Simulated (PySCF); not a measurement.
CH₁₂Si₅. Atoms are numbered in the order given.

```xyz
18

Si    -1.4442     2.3374     0.0000
Si    -0.0164     0.4853     0.0000
Si     2.2661     1.0122     0.0000
Si    -0.4154    -1.3491    -1.4467
C     -0.0492    -2.5484     0.0000
Si    -0.4154    -1.3491     1.4467
H     -1.2096     3.1780    -1.2118
H     -2.8642     1.8779     0.0000
H     -1.2096     3.1780     1.2118
H      2.6395     1.8002    -1.2123
H      2.6395     1.8002     1.2123
H      3.0531    -0.2586     0.0000
H      0.4343    -1.5363    -2.6609
H     -1.8509    -1.4238    -1.8529
H     -0.5969    -3.5035     0.0000
H      1.0315    -2.7739     0.0000
H     -1.8509    -1.4238     1.8529
H      0.4343    -1.5363     2.6609
```

The structure is a stationary point at B3LYP-D3(BJ)/def2-SVP. This is a generated structure with no PubChem entry under its InChIKey; it may be hypothetical.

Method: M06-2X/def2-TZVP (PySCF).

ESP charges are fitted to the potential on shells at 1.4 to 2.0 van der Waals radii. Atomic charges (e):

| atom | meta-Löwdin | Löwdin | ESP fit | IAO |
|---|---|---|---|---|
| Si1 | 0.27 | 0.11 | 0.03 | (withheld) |
| Si2 | -0.15 | -0.08 | 0.01 | -0.18 |
| Si3 | 0.26 | 0.11 | 0.03 | (withheld) |
| Si4 | 0.42 | 0.18 | 0.18 | (withheld) |
| C5 | -0.67 | -0.51 | -0.48 | (withheld) |
| Si6 | 0.42 | 0.18 | 0.18 | (withheld) |
| H7 | -0.08 | -0.03 | -0.01 | -0.11 |
| H8 | -0.08 | -0.03 | -0.02 | -0.10 |
| H9 | -0.08 | -0.03 | -0.01 | -0.11 |
| H10 | -0.08 | -0.03 | -0.02 | -0.11 |
| H11 | -0.08 | -0.03 | -0.02 | -0.11 |
| H12 | -0.08 | -0.03 | -0.01 | -0.11 |
| H13 | -0.08 | -0.03 | -0.05 | -0.11 |
| H14 | -0.08 | -0.02 | -0.04 | -0.11 |
| H15 | 0.13 | 0.14 | 0.17 | 0.16 |
| H16 | 0.13 | 0.15 | 0.16 | 0.16 |
| H17 | -0.08 | -0.02 | -0.04 | -0.11 |
| H18 | -0.08 | -0.03 | -0.05 | -0.11 |

Fill in the missing entries. (The exact figures need the calculation; the answer reports its results.)


- Si1, IAO: 0.36
- Si3, IAO: 0.36
- Si4, IAO: 0.53
- C5, IAO: -0.83
- Si6, IAO: 0.53

Give the Mayer and Wiberg (Löwdin basis) orders of the bonds. (Estimate from the structure and the level; the computed values follow.)


```tsv
bond	Mayer	Wiberg
Si1–Si2	0.94	1.13
Si2–Si3	0.96	1.12
Si2–Si4	0.92	1.00
Si4–C5	0.92	1.15
Si2–Si6	0.92	1.00
C5–Si6	0.92	1.15
Si1–H7	0.95	0.96
Si1–H8	0.95	0.96
Si1–H9	0.95	0.96
Si3–H10	0.95	0.96
Si3–H11	0.95	0.96
Si3–H12	0.95	0.95
Si4–H13	0.95	0.94
Si4–H14	0.96	0.92
C5–H15	0.93	0.87
C5–H16	0.92	0.84
Si6–H17	0.96	0.92
Si6–H18	0.95	0.94
```
